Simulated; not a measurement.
Neutral tennessine, configuration [Rn] 5f14 6d10 7s1 7p5 7d1 (a chosen configuration; the ground configuration is not known). Method: scalar-relativistic Kohn-Sham, LDA (Slater exchange, Perdew-Wang correlation), spin-polarised, spherical densities, finite nucleus; open shells are filled with parallel spins first (spin-orbit coupling, left out, can overturn this in heavy ions); Fermi nuclear charge, rms radius 6.13 fm (estimated from 0.836 A^(1/3) + 0.57 fm); computed with a radial shooting solver on a logarithmic mesh with Libxc functionals.

X-ray form factor f0, the Fourier transform of the density (f0(0) = 117):

sin(theta)/lambda (1/angstrom)  f0 (electrons)
0.05                                   114.858
0.1                                    110.486
0.15                                   105.200
0.2                                     99.708
0.25                                    94.404
0.3                                     89.396
0.4                                     80.283
0.5                                     72.369
0.6                                     65.627
0.8                                     55.021
1                                       47.105
1.25                                    39.757
1.5                                     34.376
2                                       26.615

Time and hardware: the run behind this took 0.26 s of wall time on one thread (processor not recorded).
